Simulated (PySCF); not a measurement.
Someone meant to run PySCF with HF/def2-TZVP on CsI, singlet, geometry from GFN2-xTB (such geometries of metal compounds can be far from the true shape) (core potentials on Cs, I).

The PySCF input:
```python
from pyscf import gto, scf

mol = gto.Mole()
mol.atom = '''
    Cs   -0.000000   -0.000000   -1.639513
    I     0.000000    0.000000    1.701381
'''
mol.basis = 'def2-tzvp'
mol.ecp = {'Cs': 'def2-tzvp', 'I': 'def2-tzvp'}
mol.charge = 1
mol.spin = 0
mol.verbose = 4
mol.build()

mf = scf.RHF(mol)
mf.kernel()
```

It wrote (shortened):

```
Traceback (most recent call last):
  File "input.py", line 13, in <module>
  File "site-packages/pyscf/gto/mole.py", line 2604, in build
  File "site-packages/pyscf/gto/mole.py", line 2392, in nelec
RuntimeError: Electron number 33 and spin 0 are not consistent
Note mol.spin = 2S = Nalpha - Nbeta, not 2S+1
```

**Question.** What went wrong, and how is it mended?

**Answer.** The charge was typed as 1. The program stops before any SCF cycle: `RuntimeError: Electron number 33 and spin 0 are not consistent`. Mend: charge=0.
```diff
 mol.ecp = {'Cs': 'def2-tzvp', 'I': 'def2-tzvp'}
-mol.charge = 1
+mol.charge = 0
 mol.spin = 0
```
The mended run converges to -316.61445 Eh.
